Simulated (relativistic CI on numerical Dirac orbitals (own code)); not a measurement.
## Ds XV: q coefficients and field-shift factors

Calculated at this level of theory: Dirac-Coulomb-Breit CI, separate exchange-only KLI orbitals for each configuration, derivatives by finite differences, unscaled Slater integrals, QED left out (own radial code, finite nucleus).

Configuration list (outside the closed core [Xe] 4f14 5d10): 5f¹⁰6s²6p⁶, 5f¹²6s²6p⁴, 5f¹²6p⁶, 5f¹¹6s6p⁶, 5f¹²6s6p⁵, 5f¹¹6p⁶7s, 5f¹⁰6p⁶7s². Levels of other configurations are missing.

With x = (α/α₀)² − 1 an excitation energy changes as ω = ω₀ + qx; K = 2q/ω₀ is the relative enhancement. Terms are leading LS components, so labels can repeat. The field-shift factor is F = δν/δ⟨r²⟩ for the transition from the lowest level.

Lowest level 5f¹²6s²6p⁴ ⁵I8.

| Level | ω₀ (cm⁻¹) | q (cm⁻¹) | K | F (GHz/fm²) |
| --- | --- | --- | --- | --- |
| 5f¹²6s²6p⁴ ³I7 | 4406.9 | -21.05 | -0.00955 | 3.85 |
| 5f¹²6s²6p⁴ ³H6 | 5164.2 | -2447 | -0.948 | 3.56 |
| 5f¹²6s²6p⁴ ³F4 | 9221.7 | 1502 | 0.326 | -0.425 |
| 5f¹²6s²6p⁴ ³H6 | 9779.2 | 3237 | 0.662 | -2.69 |
| 5f¹²6s²6p⁴ ³G5 | 14447.2 | 2785 | 0.386 | -0.992 |
| 5f¹²6s²6p⁴ ³D3 | 15937.7 | 1561 | 0.196 | 0.594 |
| 5f¹²6s²6p⁴ ³F4 | 17546.1 | 3464 | 0.395 | -1.27 |
| 5f¹²6s²6p⁴ ³G5 | 19795.0 | 3259 | 0.329 | 3.35 |
| 5f¹²6s²6p⁴ ³F2 | 21295.6 | 3897 | 0.366 | -0.534 |
| 5f¹²6s²6p⁴ ³F4 | 29543.1 | 3643 | 0.247 | -0.626 |
| 5f¹²6s²6p⁴ ³D2 | 30255.5 | 2508 | 0.166 | 1.1 |
| 5f¹²6s²6p⁴ ³P0 | 33806.3 | 6099 | 0.361 | 5.25 |
| 5f¹²6s²6p⁴ ³D3 | 36798.5 | 4555 | 0.248 | 4.37 |
| 5f¹²6s²6p⁴ ³P1 | 37911.1 | 3558 | 0.188 | 6.04 |
| 5f¹²6s²6p⁴ ³H6 | 40753.3 | 9687 | 0.475 | -12.9 |
| 5f¹²6s²6p⁴ ³H5 | 46723.2 | 37230 | 1.59 | 24 |
| 5f¹²6s²6p⁴ ³F4 | 48165.2 | 8512 | 0.353 | -9.55 |
| 5f¹²6s²6p⁴ ⁵I7 | 49974.6 | 37750 | 1.51 | 24.4 |
| 5f¹²6s²6p⁴ ⁵H6 | 50762.3 | 34250 | 1.35 | 23.5 |
| 5f¹²6s²6p⁴ ³G3 | 51503.7 | 39610 | 1.54 | 21.7 |
| 5f¹²6s²6p⁴ ⁵G4 | 52714.1 | 38510 | 1.46 | 24.9 |
| 5f¹²6s²6p⁴ ¹D2 | 56462.2 | 23900 | 0.847 | 9.22 |
| 5f¹²6s²6p⁴ ³H5 | 57634.1 | 35890 | 1.25 | 25.9 |

At this charge energies of transitions that change n are usually good to better than 1 %, and those within a shell (Δn = 0) to a few per cent. Terms inside the open d or f shell come out 10 to 20 % too wide with unscaled integrals. Levels and lines within the n = 5 or 6 shells can be off by up to 10 % or somewhat more, and those that change n by about 2 %, since core polarisation is missing. The computed lowest level isn't the tabulated ground level, which NIST ASD gives as 5f10 5I8.
